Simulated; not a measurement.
Reactions of CH3AlO2S, SMILES `O=[C](S)[AlH][OH]`.

Computed with an electronic-structure code on PBE0-D4/def2-TZVP structures; ΔE is electronic, products minus reactants. CBS: MP2 limit from def2 TZ/QZ plus the TZ coupled-cluster correction, frozen cores. This one scheme is used for every species, atoms too. DFT in def2-TZVPP. Open shells (•) are unrestricted, without spin–orbit coupling. Spin–orbit coupling would lower the free atoms: a little for Al, C, O, S. Bonds to Se are less sure, by a few kJ/mol each and by 10 to 20 or more in all where they break to atoms, as the def2 sets lack core-valence functions. Scalar relativity is left out up to krypton. One conformer a species, not always the lowest.

| reaction | ωB97M-V (kJ/mol) | B2PLYP (kJ/mol) | ωB97X-V (kJ/mol) |
| --- | --- | --- | --- |
| `O=[C](S)[AlH][OH]` → `O[CH]1[S][Al]1[OH]` | -15 | -6 | -12 |
| `O=[C](S)[AlH][OH]` + `C[SeH]` → `O=C(S)C[SeH]` + `[OH][AlH2]` | 18 | 23 | 15 |
| `O=[C](S)[AlH][OH]` → Al• + C• + 3 H• + 2 O• + S• | 2926 | 2876 | 2919 |
| `O=[C](S)[AlH][OH]` + CH₄ → `[CH3][AlH][C](=O)S` + H₂O | 144 | 152 | 145 |
| `O=[C](S)[AlH][OH]` + H₂ → `O=[CH][AlH][OH]` + H₂S | -2 | 0 | -4 |

Problem. Give the CCSD(T)/CBS values in the same order. (Best estimate.)

Solution. Computed: -19, 18, 2919, 142, 0 kJ/mol.

Largest T1 diagnostic: 0.018, for Al•.

Wall-clock times of runs on species here (2 to 10 atoms): PBE0-D4/def2-TZVPP single point (11 runs), 0.05 to 4 s each on 2 to 4 threads; PBE0-D4/def2-TZVP vibrational analysis (9 runs), 0.15 s to 2.7 min each on 2 threads. They ran on Arm Neoverse V1 or Arm Neoverse V2 (where recorded). Some hosts were shared, and the program was a development build.
